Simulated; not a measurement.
Pu44+, configuration [Kr] 4d10 4f4.

All-electron calculation, scalar-relativistic Kohn-Sham, PBE, spin-polarised, spherical densities, finite nucleus; open shells are filled with parallel spins first (spin-orbit coupling, left out, can overturn this in heavy ions); Fermi nuclear charge, rms radius 5.8948 fm. Program: a radial shooting solver on a logarithmic mesh with Libxc functionals.

Energy parts (hartree):
total: -28350.0703
kinetic: 33805.7556
electron-nucleus: -68466.5046
Hartree: 6723.3114
exchange-correlation: -412.6326

Orbitals (lengths in bohr, moments of r in powers of bohr; r(90%) holds 90 % of the orbital's charge):
\begin{tabular}{lrrr}
orbital & occ. & eigenvalue (hartree) & r(90%) \\ \hline
1s up & 1 & -4559.698 & 0.0245 \\
1s down & 1 & -4559.699 & 0.0245 \\
2s up & 1 & -916.1922 & 0.0868 \\
2s down & 1 & -916.1826 & 0.0868 \\
2p up & 3 & -768.1353 & 0.0851 \\
2p down & 3 & -768.1264 & 0.0851 \\
3s up & 1 & -284.0476 & 0.209 \\
3s down & 1 & -283.7907 & 0.209 \\
3p up & 3 & -242.9990 & 0.220 \\
3p down & 3 & -242.7246 & 0.219 \\
3d up & 5 & -208.7766 & 0.206 \\
3d down & 5 & -208.5650 & 0.206 \\
4s up & 1 & -118.5926 & 0.420 \\
4s down & 1 & -118.2389 & 0.421 \\
4p up & 3 & -104.2730 & 0.449 \\
4p down & 3 & -103.9494 & 0.450 \\
4d up & 5 & -90.88021 & 0.462 \\
4d down & 5 & -90.55557 & 0.462 \\
4f up & 4 & -78.08016 & 0.440 \\
4f down & 0 & -77.68636 & 0.441 \\
5s up & 0 & -63.86029 & 0.735 \\
5s down & 0 & -63.70376 & 0.736 \\
5p up & 0 & -57.84323 & 0.784 \\
5p down & 0 & -57.70455 & 0.785 \\
\end{tabular}

The highest occupied level is 4f up at -2124.7 eV. Summed over all electrons, <r^2> = 2.840 bohr^2, which gives a Langevin (diamagnetic) susceptibility term of -2.25 x 10^-6 cm^3/mol. For comparison, the ionisation energy in NIST's Atomic Spectra Database is 2150 eV (theoretical). In exact Kohn-Sham theory the highest level is minus the ionisation energy; the functional's error, spin-orbit coupling or QED terms that a run lacks, the filling of open shells and the uncertainty of a tabulated value can all part the two. The spin density at the nucleus is -87.9 e/bohr^3 (1s 0.2, 2s -21.6, 3s -208.4, 4s 141.8). The electron density at the nucleus is 8.015e+06 e/bohr^3 (large components only).

Run on one thread of a shared host, so times are rough (Intel(R) Xeon(R) Platinum 8375C CPU @ 2.90GHz): 0.2 s of CPU time, 0.2 s wall, 13 iterations on 2189 mesh points.
